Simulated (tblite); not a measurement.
Compound: C6H9NO2.
Atom-mapped SMILES: `[CH3:1][C:2](=[O:3])[NH:4][C:5]1=[CH:6][CH2:7][O:8][CH2:9]1` (hydrogens: H10, H11, H12 on C1; H13 on N4; H14 on C6; H15, H16 on C7; H17, H18 on C9)

Computed with GFN2-xTB (tblite), gas phase: nudged elastic band of 9 images (0 to 8), spring 0.2 eV/Å², climbing image at the end, force threshold 0.05 eV/Å. The top image wasn't refined or checked by frequencies; at this threshold it can lie a kcal/mol or more above the true saddle point of the method.

Path: rotation about C5–N4 (vinylic carbon bearing nitrogen, amide nitrogen), followed by the dihedral C9–C5–N4–C2. Start geometry (image 0):
```
atom  x, y, z in Å
C1     -3.110   -0.596   -0.353
C2     -1.640   -0.818   -0.069
O3     -1.203   -1.776    0.522
N4     -0.857    0.193   -0.559
C5      0.522    0.289   -0.469
C6      1.290    1.266   -0.945
C7      2.720    0.967   -0.629
O8      2.707   -0.268    0.072
C9      1.378   -0.744    0.205
H10    -3.450    0.319    0.127
H11    -3.678   -1.437    0.035
H12    -3.278   -0.515   -1.425
H13    -1.312    0.956   -1.040
H14     0.988    2.148   -1.477
H15     3.179    1.742    0.003
H16     3.334    0.866   -1.537
H17     1.281   -1.728   -0.270
H18     1.122   -0.856    1.266
```

The converged band, energies from image 0, some withheld:

```csv
image,dihedral (°),C9–C5 (Å),C5–N4 (Å),N4–C2 (Å),C9–C5–N4 (°),C5–N4–C2 (°),E (kJ/mol)
0,0,1.502,1.385,1.370,123.3,126.7,0.0
1,25,1.502,1.388,1.370,123.0,126.1,2.9
2,48,1.504,1.395,1.370,122.4,124.7,10.6
3,70,1.506,1.404,1.367,122.0,124.0,21.1
4,89,1.508,1.409,1.364,122.1,124.1,?
5,110,1.509,1.403,1.366,121.6,124.5,?
6,133,1.507,1.395,1.369,120.7,124.6,13.0
7,156,1.506,1.389,1.370,120.0,124.7,?
8,180,1.507,1.388,1.370,119.7,125.5,?
```

Task: Estimate the withheld energies, and name the highest image.

Result: image 4: 26.5 kJ/mol; image 5: 22.0 kJ/mol; image 7: 5.6 kJ/mol; image 8: 2.7 kJ/mol. The highest is image 4.

Task: Between which neighbours does the energy rise most, and fall most?

Result: It rises most from image 2 to 3 (+10.5 kJ/mol) and falls most from image 5 to 6 (-9.0 kJ/mol).

Task: Give the height of the top above the start in other units, and in kT at 298.15 K.

Result: 0.2746 eV = 6.33 kcal/mol = 26.5 kJ/mol = 2215 cm⁻¹, or 10.7 kT.

The cost below is that of the whole band run. Time: 4.9 s; peak memory 0.19 GiB. Hardware: one thread of an Arm Neoverse N1, no GPU, on a shared host.
